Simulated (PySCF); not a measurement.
**Electronic absorption of ZrCp(NH2)3**

Compound: ZrCp(NH2)3, C₅H₁₁N₃Zr (singlet state).
Z-matrix (Å and degrees, PBE0-D3(BJ)/def2-SVP geometry), rows numbered from 1:
```
Zr
C   1  2.5581
C   2  1.4190  1   73.65
C   3  1.4137  1   74.15  2   114.49
C   4  1.4166  1   73.63  3   114.89
C   2  1.4130  1   74.12  3  -114.75
H   2  1.0899  1  117.84  3   122.38
H   3  1.0894  1  118.23  2  -122.45
H   4  1.0891  1  117.67  3  -122.79
H   5  1.0900  1  117.90  4  -122.93
H   6  1.0890  1  118.14  2   122.76
N   1  2.0485  2  142.70  3    54.95
H  12  1.0178  1  121.92  2  -134.54
H  12  1.0167  1  129.59  2    37.12
N   1  2.0480  2   98.42  3   -71.41
H  15  1.0164  1  130.53  2    57.23
H  15  1.0182  1  120.90  2  -113.03
N   1  2.0489  2   98.85  3  -177.28
H  18  1.0180  1  121.20  2  -162.59
H  18  1.0165  1  130.10  2     7.16
```

Level of theory: PySCF 2.14.0, density-fitted response routines, TDDFT B3LYP/def2-SVPD, vertical, gas phase, core orbitals frozen in the response, def2 core potentials past Kr. Spin–orbit coupling is left out.

| state | E (eV) | λ (nm) | ν̃ (cm⁻¹) | f | main configurations (H = HOMO, L = LUMO) |
| --- | --- | --- | --- | --- | --- |
| S1 | 5.13 | 241.7 | 41380 | 0.0001 | H→L (69%), H→L+1 (12%), H→L+3 (8%) |
| S2 | 5.17 | 239.8 | 41700 | 0.0016 | H-1→L+1 (33%), H-2→L+1 (24%), H-2→L+3 (14%) |
| S3 | 5.19 | 238.8 | 41870 | 0.0088 | H-1→L (29%), H-2→L (15%), H-1→L+3 (14%) |
| S4 | 5.27 | 235.4 | 42490 | 0.012 | H-2→L (39%), H-1→L+3 (20%), H-1→L+1 (12%) |
| S5 | 5.29 | 234.2 | 42690 | 0.0049 | H-2→L+3 (29%), H-1→L (29%), H→L+1 (19%) |
| S6 | 5.33 | 232.6 | 42990 | 0.0038 | H→L+3 (29%), H-1→L+1 (14%), H→L+1 (13%) |
| S7 | 5.44 | 227.7 | 43910 | 0.031 | H→L+2 (19%), H-1→L (16%), H-2→L+1 (15%) |
| S8 | 5.51 | 225.1 | 44430 | 0.012 | H→L+2 (51%), H-1→L+3 (13%), H-1→L+2 (9%) |
| S9 | 5.53 | 224.2 | 44600 | 0.025 | H-1→L+2 (22%), H-2→L (15%), H-2→L+2 (14%) |
| S10 | 5.55 | 223.3 | 44780 | 0.018 | H-1→L+2 (30%), H-2→L+2 (22%), H-1→L+1 (12%) |

Triplets (Tamm–Dancoff): T1 4.65 eV, H-1→L (26%), H-2→L+1 (22%), H→L (22%); T2 4.72 eV, H-1→L+1 (30%), H→L+1 (21%), H→L (14%); T3 4.72 eV, H-2→L (41%), H-1→L+1 (16%), H→L (11%); T4 4.83 eV, H-2→L (33%), H→L+1 (29%), H-1→L+1 (12%).

The lowest singlet lies at 5.13 eV (242 nm, ultraviolet) and is dark (f under 0.0005); its leading configuration is HOMO→LUMO (69%). The strongest level in the table is S7 at 5.44 eV (228 nm, f = 0.031). For S1 the Löwdin share of zirconium is 9% in HOMO and 42% in LUMO. Weighted by f, the mean energy of these states is 5.43 eV. Orbital energies (eV): HOMO-3 -7.20, HOMO-2 -6.48, HOMO-1 -6.48, HOMO -6.46, LUMO -0.24, LUMO+1 -0.21, LUMO+2 -0.10. The window holds the lowest 10 singlets.

The TDDFT B3LYP/def2-SVPD run behind this (20 atoms in its input) needed 2 min of wall time on one thread of Arm Neoverse V1, with a peak memory of 1.4 GiB. The host was shared with other jobs, which can slow a run.
